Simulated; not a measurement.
Trial structure: W(O)2F (intended: SMILES [O]=[W](=[O])[F]), all coordinates scaled by 1.25.

```xyz
4

W      0.0852     0.1808     0.1309
O      1.9572    -0.4499    -0.6302
O     -0.6642    -0.9440     1.7589
F     -1.3781     1.2131    -1.2595
```
Charge 0, spin multiplicity 2.

Q: Describe the outcome of relaxing it with B3LYP (VWN5)/def2-TZVP with def2 ECPs, unrestricted.

A: After 8 energy evaluations the energy has fallen by 605.7 kJ/mol and the intended bonds are there. The end point (Cs): minimum.

Final geometry:
```xyz
4

W      0.0732     0.1874     0.1191
O      1.5659    -0.4040    -0.4722
O     -0.4910    -0.7922     1.4035
F     -1.1481     1.0088    -1.0503
```

At the end point <S²> = 0.76. Spin–orbit coupling is left out, which matters for heavy atoms. The multiplicity was held at 2; other spin states were not compared, and one may lie lower. Bonds are judged by distance (1.2 times the sum of covalent radii, 1.32 for bridging hydrogen, 1.5 where pieces are held stiffly; atoms across a flat four-ring of two O, N, S or halogen bridges, and doubly bridged s-block atoms, are not joined).
